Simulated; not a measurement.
Species: Po12+. Configuration: [Xe] 4f14 5d4. All-electron calculation, Dirac Kohn-Sham, PBE, spin-unpolarised, spherical densities, point nucleus; open shells are shared between the two j in proportion to 2j + 1. Program: a radial shooting solver on a logarithmic mesh with Libxc functionals.

Radial electron density D(r) = 4 pi r^2 rho(r):

r (bohr)   D(r) (e/bohr)
0.000784           10.22
0.0008982          12.43
0.001029           15.07
0.001179           18.21
0.001351           21.92
0.001547           26.28
0.001787           31.68
0.002048           37.58
0.002346           44.29
0.002688           51.83
0.003079           60.13
0.003528           69.12
0.004042           78.58
0.00463            88.25
0.005305           97.75
0.006078           106.6
0.006963           114.2
0.007978           120.1
0.00914            123.7
0.01047            124.8
0.012              123.3
0.01374            119.8
0.01587            115.2
0.01819            111.4
0.02083            110.0
0.02387            112.6
0.02735            119.8
0.03133            130.9
0.0359             143.5
0.04113            154.0
0.04712            158.7
0.05398            155.5
0.06185            145.6
0.07085            133.7
0.08118            126.2
0.093              127.8
0.1066             137.5
0.1221             148.0
0.141              149.3
0.1615             136.0
0.1851             113.4
0.212              93.58
0.2429             86.68
0.2783             92.60
0.3188             101.0
0.3653             100.1
0.4185             86.34
0.4794             65.42
0.5493             46.36
0.6293             34.14
0.721              27.80
0.826              23.46
0.9464             18.42
1.084              12.54
1.252              6.881
1.435              3.200
1.644              1.209
1.883             0.3623
2.157            0.08315
2.472            0.01400
2.832           0.001650
3.244          0.0001288

D(r) has 4 maxima, at r = 0.0103, 0.0479, 0.133, 0.340 bohr, and minima at 0.0205, 0.0852, 0.241 bohr, inside which lie 2.04, 11.02, 30.09 electrons.

Timing: the run behind this took 0.23 s on one thread (processor not recorded).
